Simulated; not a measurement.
Consider the ligand exchange at the Al–O bond: `C[O][Al]([CH3])[F]` + CH₃SH → `C[S][Al]([CH3])[F]` + CH₃OH.

Program: an electronic-structure code. Geometries: PBE0-D4/def2-TZVP. ΔE: electronic, gas phase. CCSD(T)/CBS is the MP2 limit (def2-TZVPP, def2-QZVPP) plus CCSD(T) − MP2 in def2-TZVPP, frozen cores. This one scheme is used for every species. Functionals use def2-TZVPP. One conformer a species, not always the lowest.

| level | ΔE (kcal/mol) |
| --- | --- |
| r2SCAN-D4 | 7.4 |
| PBE0-D4 | 5.8 |
| BHLYP-D4 | 9.0 |
| SCS-MP2/def2-TZVPP | 9.1 |

Task: What does CCSD(T)/CBS give? (Estimate.)

Result: The calculation gave: +7.3 kcal/mol. The listed levels differ from it by 0.1, -1.5, 1.7, 1.8 kcal/mol.

Largest T1 diagnostic among the species: 0.012.

Leaving LDA and LC-ωPBE aside and taking each functional with its dispersion term where it has one, the values, not all of them listed here, spread over 4.5 kcal/mol, from revPBE-D4 to CAM-B3LYP-D4. In def2-TZVPP, CCSD(T) changes the Hartree–Fock value by −2.3 kcal/mol (the triples alone add −0.7 kcal/mol) and MP2 changes it by −2.6 kcal/mol. At CCSD(T), def2-SVP lies +2.5 kcal/mol from the extrapolated value and def2-TZVPP +1.0 kcal/mol.

CCSD(T)/CBS has its own doubt, a few kJ/mol and more with outer-core shells, so smaller differences from it don't rank the levels.

Wall times of runs on species here (6 to 11 atoms): revPBE-D4/def2-TZVPP single point (4 runs), 0.3 to 1.4 s each; PBE0-D4/def2-TZVP vibrational analysis (4 runs), 7.5 s to 1.7 min each. They ran on 2 to 4 threads of various AMD EPYC, Arm Neoverse and Intel Xeon processors (where recorded). Some hosts were shared, so the times are rough. The program was a development build.
